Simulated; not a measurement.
Ideal-gas functions of AlFH3NSi, SMILES `[F][Al]1[NH][SiH2]1` at 600 K and 1 bar, from a frequency run at PBE0-D4/def2-TZVP.

Molar mass 91.1 g/mol, point group Cs (symmetry number 1), electronic degeneracy 1, moments of inertia 29.221, 206.789, 230.269 u Å². Harmonic wavenumbers (cm⁻¹, unscaled): 158, 184, 416, 423, 569, 596, 663, 738, 834, 942, 963, 1023, 2183, 2184, 3602.

Use S(trans) = R[1.5 ln M + 2.5 ln T − 1.1517]; rotational temperatures θ = 24.2544 K / I; S(rot) = R[ln(√π/σ · √(T³/θAθBθC)) + 1.5]; for each mode x = 1.438777 ν̃/T, S = R[x/(eˣ − 1) − ln(1 − e⁻ˣ)] and H = RT x/(eˣ − 1); 1 cm⁻¹ = 0.0119627 kJ/mol; R = 8.31446 J/(mol·K).

Task: By hand: the entropy, in J/(mol·K).

Result: Translation 179.7. Rotation: θ = 0.83, 0.1173, 0.1053 K, giving 116.1. Vibration, mode by mode: 16.43, 15.18, 8.67, 8.54, 6.35, 6.02, 5.28, 4.58, 3.81, 3.11, 2.99, 2.67, 0.28, 0.28, 0.01, in all 84.2. Electronic 0.0. Sum 380.0 J/(mol·K).

Task: By hand: H − E and G − E in kJ/mol, counted from the electronic energy.

Result: Zero-point energy ½ × 15478 × 0.0119627 = 92.6; thermal vibration 27.9; translation, rotation and pV give 4 RT = 20.0. H − E = 140.5 kJ/mol, and G − E = 140.5 − 600 × 380.0/1000 = -87.5 kJ/mol.

Vibration gives 22 % of the entropy.

Wall-clock times of runs on this molecule (7 atoms): PBE0-D4/def2-TZVP relaxation, 18 s; PBE0-D4/def2-TZVP vibrational analysis, 67 s. They ran on 2 threads of Arm Neoverse V2. The hosts were shared with other jobs. The program was a development build.
